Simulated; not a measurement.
C$_{3}$H$_{9}$GaSSiSn (`C#C[S][SnH]([GaH2])[CH2][SiH3]`). Total charge 0; spin multiplicity 1. Sn takes the def2 core potential.

```xyz
16

C     2.285   -3.258   -0.650
C     2.410   -2.225   -0.038
S     2.618   -0.786    0.797
Sn    0.234   -0.331    1.129
Ga   -0.203    2.206    1.683
C    -0.568   -0.342   -0.897
Si   -1.593    1.190   -1.024
H     2.184   -4.173   -1.182
H    -0.358   -1.682    1.994
H    -1.540    2.612    2.395
H     0.956    3.225    1.414
H    -1.145   -1.246   -1.097
H     0.295   -0.322   -1.566
H    -1.787    1.781   -2.373
H    -0.885    2.308   -0.247
H    -2.902    1.041   -0.341
```

Problem. What are the harmonic wavenumbers in cm⁻¹ at PBE0-D4/def2-TZVP (finite differences of forces, unscaled)? (An estimate is asked.)

Solution. Computed: 21, 35, 48, 94, 106, 127, 152, 207, 256, 306, 355, 377, 382, 420, 442, 500, 513, 551, 567, 572, 667, 674, 711, 729, 737, 758, 902, 937, 948, 976, 1018, 1383, 1917, 1960, 1968, 1979, 2148, 2225, 2243, 3088, 3156, 3484.

Problem. Is this a minimum?

Solution. Yes, all 42 modes are real.

Problem. Give the ideal-gas thermochemistry at 298.15 K and 1 bar (rigid rotor, harmonic oscillator; point group C1, symmetry number 1).

Solution. Zero-point energy 243.1 kJ/mol; H(298) − E = 280.0 kJ/mol; entropy 498.8 J/(mol·K), of which translation 179.7, rotation 131.9, vibration 187.2; G(298) − E = 131.3 kJ/mol. Modes under 100 cm⁻¹ are hindered rotations or soft bends, so the harmonic entropy is rough.

Problem. Rotational constants (cm⁻¹)?

Solution. 0.04093, 0.01693, 0.01358.

Wall-clock times of runs on this molecule (16 atoms): PBE0-D4/def2-TZVP relaxation, 62 s; PBE0-D4/def2-TZVP vibrational analysis, 3 min. They ran on one NVIDIA H100 GPU, with 2 threads of AMD EPYC 7R13. The hosts and some GPUs were shared, so the times are rough. The program was a development build.
